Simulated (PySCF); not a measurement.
**InH2(OEt): computed shieldings and shifts**

InH2(OEt), C2H7InO.

Geometry:
```
atom   x (Å)   y (Å)   z (Å)
 In1   1.096   1.621  -0.966
  H2   2.684   2.218  -1.208
  H3  -0.458   2.145  -1.480
  O4   1.241  -0.026   0.166
  C5   0.285  -0.910   0.649
  C6  -1.150  -0.600   0.270
  H7   0.530  -1.935   0.300
  H8   0.356  -0.952   1.756
  H9  -1.839  -1.349   0.691
 H10  -1.461   0.389   0.646
 H11  -1.285  -0.601  -0.825
```

GIAO calculations in PySCF 2.14 on the PBE0-D3(BJ)/def2-SVP structure: isolated species, scalar relativity only through the core potential, equivalent atoms averaged; basis pcSseg-1 (def2-TZVP on In).

Question: Give the isotropic shieldings (ppm) with KT2, PBE0.

Answer: 
```
             atoms                          environment    KT2   PBE0
                O4               oxygen bonded to C, In   92.6  151.3
                C5           carbon bonded to C, O, 2 H  111.5  116.3
                C6              carbon bonded to C, 3 H  154.4  156.8
             H2/H3         hydrogen on a In bonded to O  24.87  25.30
             H7/H8  hydrogen on a carbon bonded to C, O  26.59  26.95
        H9/H10/H11     hydrogen on a carbon bonded to C  29.73  29.91
HOMO–LUMO gap (eV)                                    –   3.68   5.68
```

Question: And the chemical shifts, against references computed in the same way?

Answer: 
| atoms | nucleus, reference | KT2 | PBE0 |
| --- | --- | --- | --- |
| O4 | $^{17}$O, H2O | 238.1 | 183.3 |
| C5 | $^{13}$C, TMS | 71.7 | 68.1 |
| C6 | $^{13}$C, TMS | 28.8 | 27.6 |
| H2/H3 | $^{1}$H, TMS | 6.31 | 5.97 |
| H7/H8 | $^{1}$H, TMS | 4.59 | 4.31 |
| H9/H10/H11 | $^{1}$H, TMS | 1.45 | 1.36 |

Question: Which part of the shielding of O4 depends on the functional?

Answer: Diamagnetic: KT2 393, PBE0 393 ppm; paramagnetic: KT2 -300, PBE0 -242 ppm. The diamagnetic part, set mainly by inner electrons, hardly moves; the paramagnetic part goes with low-lying magnetically allowed excitations and carries the spread.

In is described by an effective core potential, so it has no shielding of its own here; spin–orbit effects on the atoms bonded to it, which can be large, are absent, and the values of these neighbours are rough. Experimental scales use liquid or dissolved standards, which lie at an offset from isolated H2O (liquid H2O: subtract about 36 ppm).

Wall-clock times with 11 atoms in the input: KT2/pcSseg-1 In:def2-TZVP NMR shielding, 12 s; PBE0/pcSseg-1 In:def2-TZVP NMR shielding, 12 s. They ran on one thread (processor not recorded). Each time covers all that its run computed.
